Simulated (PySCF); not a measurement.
Br₄Zr, triplet, geometry from GFN2-xTB (such geometries of metal compounds can be far from the true shape) (an excited state: the ground state of this d⁰ Zr(IV) compound is a closed-shell singlet) (all electrons, no relativity).

Input for PySCF:
```python
from pyscf import gto, scf

mol = gto.Mole()
mol.atom = '''
    Zr    0.000000   -0.000000   -0.000000
    Br    2.010241   -0.547744   -1.478199
    Br    0.774491    0.291477    2.416892
    Br   -1.089645    2.163291   -0.811793
    Br   -1.695086   -1.907024   -0.126901
'''
mol.basis = '3-21g'
mol.charge = 0
mol.spin = 2
mol.verbose = 5
mol.build()

mf = scf.UHF(mol)
mf.kernel()
```

### Question
What does this run give for the dipole moment, <S^2>, HOMO energy, nuclear repulsion energy, Mulliken (on the basis functions themselves) charges in atom order, number of basis functions?

### Answer

```yaml
dipole_moment: 2.72 D
"<S^2>": 2.045
HOMO energy: -9.37 eV
nuclear_repulsion_energy: 2092.3478 Eh
Mulliken (on the basis functions themselves) charges in atom order: Zr1 0.70, Br2 -0.11, Br3 -0.33, Br4 -0.14, Br5 -0.12
number_of_basis_functions: 124
```

These values belong to the state on which the SCF converged, which isn't shown to be the lowest. The nuclei form a regular tetrahedron, so the dipole moment and the unequal Br charges come from a symmetry-broken electron distribution in this triplet, not from the shape of the molecule.

### Question
Roughly what does it cost on one core?

### Answer
about 17 core-seconds (a rough figure).
